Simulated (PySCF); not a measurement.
These are M06-2X/def2-TZVP in PySCF 2.14.0 values and carry that method's errors.

```python
import json, numpy as np
from pyscf import gto, dft
from fastk import lowrank_exchange
atoms = """
C      1.715038    -0.286263    -0.057055
Al    -0.005692     0.630035     0.014764
C     -1.687993    -0.332909     0.234287
H      2.406714     0.191315    -0.753617
H      1.623893    -1.339307    -0.327699
H      2.193433    -0.249301     0.927373
H     -0.041965     2.208917    -0.093262
H     -2.273633     0.077488     1.060820
H     -2.307898    -0.221019    -0.660530
H     -1.552878    -1.400701     0.410485
"""
def scf(charge, spin, dm0=None):
    mol = gto.M(atom=atoms, basis='def2-tzvp', ecp={}, charge=charge, spin=spin, verbose=4, max_memory=5040)
    mf = dft.KS(mol, xc='m062x').density_fit(auxbasis="def2-universal-jkfit")
    mf.grids.level = 4
    mf.conv_tol = 1e-8
    mf.max_cycle = 60
    mf.kernel(dm0)
    if not mf.converged:
        mf = mf.newton().run(mf.mo_coeff, mf.mo_occ).undo_soscf()
    return mf
mf = scf(0, 0)
lowrank_exchange(mf)  # same exchange matrices as the stock routine, built faster for response steps
e, occ = np.ravel(mf.mo_energy), np.ravel(mf.mo_occ)
ev = 27.211386245988
occupied, empty = np.sort(e[occ > 0]) * ev, np.sort(e[occ == 0]) * ev
print("highest occupied levels (eV):", np.round(occupied[-6:], 3))
print("lowest empty levels (eV):", np.round(empty[:6], 3))
res = dict(converged=bool(mf.converged), energy=mf.e_tot, dispersion=float(mf.get_dispersion()) if mf.do_disp() else 0.0, nlc=bool(mf.do_nlc()), nao=mf.mol.nao, cycles=mf.cycles,
           occupied=occupied[-8:].tolist(), empty=empty[:8].tolist(), dipole=mf.dip_moment().tolist(), s2=float(mf.spin_square()[0]),
           mulliken=mf.mulliken_pop(verbose=3)[1].tolist(), meta_lowdin=mf.mulliken_meta(verbose=3)[1].tolist())
mf.grids = dft.gen_grid.Grids(mf.mol).set(level=2).build()  # coarser grid for the response steps
for singlet, n in ((True, 6), (False, 3)):
    td = mf.TDA(); td.singlet = singlet; td.nstates = n; td.conv_tol = 1e-4; td.kernel(); td.analyze(verbose=3)
    res["singlets" if singlet else "triplets"] = dict(e=(td.e * ev).tolist(), converged=np.ravel(td.converged).tolist(), f=td.oscillator_strength().tolist() if singlet else None)
dm = mf.make_rdm1()
res["vertical"] = []
for charge, spin in [(1, 1)]:
    ion = scf(charge, spin, np.array([dm / 2, dm / 2]) if dm.ndim == 2 else dm.sum(0))
    res["vertical"].append(dict(charge=charge, spin=spin, energy=ion.e_tot, converged=bool(ion.converged), s2=float(ion.spin_square()[0]), homo=float(np.ravel(ion.mo_energy)[np.ravel(ion.mo_occ) > 0].max() * ev)))
json.dump(res, open("result.json", "w"))
```

Output (fastk is a local helper that only speeds up exchange builds; the second block of atomic charges is the meta-Löwdin one):

```
nuclear repulsion = 96.5994823630356
number of shells = 63
number of NR pGTOs = 211
number of NR cGTOs = 141
basis = def2-tzvp
ecp = {}

******** <class 'pyscf.df.df_jk.DFRKS'> ********
method = DFRKS
initial guess = minao
damping factor = 0
level_shift factor = 0
DIIS = <class 'pyscf.scf.diis.CDIIS'>
diis_start_cycle = 1
diis_space = 8
diis_damp = 0
SCF conv_tol = 1e-08
SCF conv_tol_grad = None
SCF max_cycles = 60
direct_scf = False
XC library pyscf.dft.libxc version 7.1.2
    S. Lehtola, C. Steigemann, M. J. T. Oliveira, and M. A. L. Marques,  SoftwareX 7, 1–5 (2018)
XC functionals = m062x
    Y. Zhao and D. G. Truhlar,  Theor. Chem. Acc. 120, 215 (2008)
    Y. Zhao and D. G. Truhlar,  Theor. Chem. Acc. 120, 215 (2008)
radial grids:
    Treutler-Ahlrichs [JCP 102, 346 (1995); DOI:10.1063/1.469408] (M4) radial grids

becke partition: Becke, JCP 88, 2547 (1988); DOI:10.1063/1.454033
grids dens level: 4
symmetrized grids: False
small_rho_cutoff = 0
Initial guess from minao.
tot grids = 195864
******** <class 'pyscf.df.df.DF'> ********
auxbasis = def2-universal-jkfit
init E= -322.722074657192
  HOMO = -0.328045634719519  LUMO = -0.0470836771840588  gap/eV = 7.64536
cycle= 1 E= -322.783151885135  delta_E= -0.0611  |g|= 0.391  |ddm|= 2.05
  HOMO = -0.273273820630877  LUMO = -0.00376578777162351  gap/eV = 7.33369
cycle= 2 E= -322.792107455608  delta_E= -0.00896  |g|= 0.343  |ddm|= 0.528
  HOMO = -0.330209693805796  LUMO = -0.0121279091591084  gap/eV = 8.65545
cycle= 3 E= -322.821567706595  delta_E= -0.0295  |g|= 0.022  |ddm|= 0.237
  HOMO = -0.327133881028755  LUMO = -0.0122395702207569  gap/eV = 8.56871
cycle= 4 E= -322.821714802122  delta_E= -0.000147  |g|= 0.00324  |ddm|= 0.0297
  HOMO = -0.327273039318158  LUMO = -0.0121207653173094  gap/eV = 8.57573
cycle= 5 E= -322.821717129877  delta_E= -2.33e-06  |g|= 0.000711  |ddm|= 0.00363
  HOMO = -0.327243695933588  LUMO = -0.0121234710740374  gap/eV = 8.57486
cycle= 6 E= -322.821717254241  delta_E= -1.24e-07  |g|= 8.95e-05  |ddm|= 0.000934
  HOMO = -0.32724506639701  LUMO = -0.0121264850049343  gap/eV = 8.57481
cycle= 7 E= -322.821717257752  delta_E= -3.51e-09  |g|= 2.75e-05  |ddm|= 0.000223
  HOMO = -0.327244231505856  LUMO = -0.0121227403354638  gap/eV = 8.57489
Extra cycle  E= -322.821717257934  delta_E= -1.82e-10  |g|= 1.81e-05  |ddm|= 5.38e-05
converged SCF energy = -322.821717257934
highest occupied levels (eV): [-12.359 -12.214 -12.192 -12.122  -9.07   -8.905]
lowest empty levels (eV): [-0.33   0.994  1.757  2.981  3.326  3.556]
Dipole moment(X, Y, Z, Debye):  0.01366, -0.58992,  0.04158
 ** Mulliken atomic charges  **
charge of    0C =     -0.66580
charge of    1Al =      0.55866
charge of    2C =     -0.66846
charge of    3H =      0.15135
charge of    4H =      0.14962
charge of    5H =      0.14909
charge of    6H =     -0.12428
charge of    7H =      0.15063
charge of    8H =      0.14955
charge of    9H =      0.14963
 ** Mulliken atomic charges  **
charge of    0C =     -0.66525
charge of    1Al =      0.74594
charge of    2C =     -0.66538
charge of    3H =      0.12646
charge of    4H =      0.12094
charge of    5H =      0.12833
charge of    6H =     -0.16662
charge of    7H =      0.12748
charge of    8H =      0.12816
charge of    9H =      0.11994
tot grids = 71912

******** <class 'pyscf.tdscf.rks.TDA'> for <class 'pyscf.df.df_jk.DFRKS'> ********
nstates = 6 singlet
deg_eia_thresh = 1.000e-03
wfnsym = None
conv_tol = 0.0001
eigh lindep = 1e-12
eigh level_shift = 0
eigh max_cycle = 100

Excitation energies (eV)
[5.36204273 5.47928871 7.18194214 7.52939613 8.05939667 8.08644499]

** Singlet excitation energies and oscillator strengths **
Excited State   1:      5.36204 eV    231.23 nm  f=0.0000
Excited State   2:      5.47929 eV    226.28 nm  f=0.0034
Excited State   3:      7.18194 eV    172.63 nm  f=0.2124
Excited State   4:      7.52940 eV    164.67 nm  f=0.1021
Excited State   5:      8.05940 eV    153.84 nm  f=0.0223
Excited State   6:      8.08644 eV    153.32 nm  f=0.1244

******** <class 'pyscf.tdscf.rks.TDA'> for <class 'pyscf.df.df_jk.DFRKS'> ********
nstates = 3 triplet
deg_eia_thresh = 1.000e-03
wfnsym = None
conv_tol = 0.0001
eigh lindep = 1e-12
eigh level_shift = 0
eigh max_cycle = 100

Excitation energies (eV)
[5.05716254 5.09328735 6.54249138]

** Triplet excitation energies and oscillator strengths **
Excited State   1:      5.05716 eV    245.17 nm  f=0.0000
Excited State   2:      5.09329 eV    243.43 nm  f=0.0000
Excited State   3:      6.54249 eV    189.51 nm  f=0.0000

nuclear repulsion = 96.5994823630356
number of shells = 63
number of NR pGTOs = 211
number of NR cGTOs = 141
basis = def2-tzvp
ecp = {}

******** <class 'pyscf.df.df_jk.DFUKS'> ********
method = DFUKS
initial guess = minao
damping factor = 0
level_shift factor = 0
DIIS = <class 'pyscf.scf.diis.CDIIS'>
diis_start_cycle = 1
diis_space = 8
diis_damp = 0
SCF conv_tol = 1e-08
SCF conv_tol_grad = None
SCF max_cycles = 60
direct_scf = False
number electrons alpha = 16  beta = 15
XC library pyscf.dft.libxc version 7.1.2
    S. Lehtola, C. Steigemann, M. J. T. Oliveira, and M. A. L. Marques,  SoftwareX 7, 1–5 (2018)
XC functionals = m062x
    Y. Zhao and D. G. Truhlar,  Theor. Chem. Acc. 120, 215 (2008)
    Y. Zhao and D. G. Truhlar,  Theor. Chem. Acc. 120, 215 (2008)
radial grids:
    Treutler-Ahlrichs [JCP 102, 346 (1995); DOI:10.1063/1.469408] (M4) radial grids

becke partition: Becke, JCP 88, 2547 (1988); DOI:10.1063/1.454033
grids dens level: 4
symmetrized grids: False
small_rho_cutoff = 0
tot grids = 195864
******** <class 'pyscf.df.df.DF'> ********
auxbasis = def2-universal-jkfit
init E= -322.821717257934
  alpha nocc = 16  HOMO = -0.327244220035463  LUMO = -0.0121241168622959
  beta  nocc = 15  HOMO = -0.333321881356762  LUMO = -0.327244220035463

WARN: HOMO -0.327244220035463 >= LUMO -0.327244220035463

cycle= 1 E= -322.409906288155  delta_E= 0.412  |g|= 0.24  |ddm|= 0.44
  alpha nocc = 16  HOMO = -0.579525283605793  LUMO = -0.250811939799554
  beta  nocc = 15  HOMO = -0.566881321154838  LUMO = -0.498721816615152
  HOMO = -0.566881321155  LUMO = -0.498721816615  gap/eV = 1.85471
cycle= 2 E= -322.431705387203  delta_E= -0.0218  |g|= 0.202  |ddm|= 0.412
  alpha nocc = 16  HOMO = -0.558231264361186  LUMO = -0.220558235267291
  beta  nocc = 15  HOMO = -0.538397271375427  LUMO = -0.426879733412648
  HOMO = -0.538397271375  LUMO = -0.426879733413  gap/eV = 3.03455
cycle= 3 E= -322.452146188829  delta_E= -0.0204  |g|= 0.0154  |ddm|= 0.12
  alpha nocc = 16  HOMO = -0.552336698904625  LUMO = -0.21207605355308
  beta  nocc = 15  HOMO = -0.531440223077166  LUMO = -0.41522242687315
  HOMO = -0.531440223077  LUMO = -0.415222426873  gap/eV = 3.16245
cycle= 4 E= -322.452417971905  delta_E= -0.000272  |g|= 0.00773  |ddm|= 0.0287
  alpha nocc = 16  HOMO = -0.552915555550985  LUMO = -0.21351109680516
  beta  nocc = 15  HOMO = -0.531936240832287  LUMO = -0.414179578626317
  HOMO = -0.531936240832  LUMO = -0.414179578626  gap/eV = 3.20432
cycle= 5 E= -322.452478021768  delta_E= -6e-05  |g|= 0.00289  |ddm|= 0.0116
  alpha nocc = 16  HOMO = -0.552962014966099  LUMO = -0.213805944410371
  beta  nocc = 15  HOMO = -0.532142799561385  LUMO = -0.413874373521978
  HOMO = -0.532142799561  LUMO = -0.413874373522  gap/eV = 3.21825
cycle= 6 E= -322.452491704304  delta_E= -1.37e-05  |g|= 0.0006  |ddm|= 0.00611
  alpha nocc = 16  HOMO = -0.552941686860962  LUMO = -0.21384687559129
  beta  nocc = 15  HOMO = -0.532234085527012  LUMO = -0.413795546956472
  HOMO = -0.532234085527  LUMO = -0.413795546956  gap/eV = 3.22288
cycle= 7 E= -322.452492423849  delta_E= -7.2e-07  |g|= 0.000156  |ddm|= 0.00157
  alpha nocc = 16  HOMO = -0.552923719264275  LUMO = -0.213865295794381
  beta  nocc = 15  HOMO = -0.532253968290792  LUMO = -0.413798174817611
  HOMO = -0.532253968291  LUMO = -0.413798174818  gap/eV = 3.22335
cycle= 8 E= -322.452492451115  delta_E= -2.73e-08  |g|= 0.000136  |ddm|= 0.000315
  alpha nocc = 16  HOMO = -0.552914989292063  LUMO = -0.213863050055863
  beta  nocc = 15  HOMO = -0.532258456630721  LUMO = -0.41379789846113
  HOMO = -0.532258456631  LUMO = -0.413797898461  gap/eV = 3.22348
cycle= 9 E= -322.452492463413  delta_E= -1.23e-08  |g|= 3.62e-05  |ddm|= 0.000127
  alpha nocc = 16  HOMO = -0.552906700616131  LUMO = -0.213856428670958
  beta  nocc = 15  HOMO = -0.532262616395926  LUMO = -0.41379719855075
  HOMO = -0.532262616396  LUMO = -0.413797198551  gap/eV = 3.22361
cycle= 10 E= -322.452492466611  delta_E= -3.2e-09  |g|= 2.1e-05  |ddm|= 9.78e-05
  alpha nocc = 16  HOMO = -0.552905911437577  LUMO = -0.213855939919991
  beta  nocc = 15  HOMO = -0.532263849625199  LUMO = -0.413796149990795
  HOMO = -0.532263849625  LUMO = -0.413796149991  gap/eV = 3.22367
Extra cycle  E= -322.452492467423  delta_E= -8.12e-10  |g|= 1.52e-05  |ddm|= 3.96e-05
converged SCF energy = -322.452492467423  <S^2> = 0.76525804  2S+1 = 2.0152003
```

Cost: about 8 core-minutes (a rough figure).
